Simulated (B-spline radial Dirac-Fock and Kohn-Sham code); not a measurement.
Z = 114 (flerovium), transition energy 92.7 keV. Level of theory: a Dirac-Hartree-Slater potential of the neutral atom with a Latter tail (no hole, which puts coefficients of high multipoles low close above an edge), finite nucleus with surface currents; a radial B-spline solver. The K shell is not open to conversion at this energy. Subshells that would emit electrons below 1 keV are left out.

Task: A pure transition shows α(L) = 47.3, L1/L2 = 4.85 and L1/L3 = 583. What is its multipolarity?
A. E4
B. E1
C. E2
D. M2
E. E3
F. M4
G. M1
H. M3

Result: G. For comparison, α(L), L1/L2, L1/L3 are E1 0.197, 0.663, 0.989; E2 97.4, 0.0715, 0.156; E3 1790, 0.0437, 0.122; E4 17400, 0.0331, 0.0879; M2 602, 9.96, 3.35; M3 10500, 10.2, 0.351; M4 153000, 9.23, 0.103.

Values without a named source are computed, but for edge energies of neutral atoms, which are taken from tables.
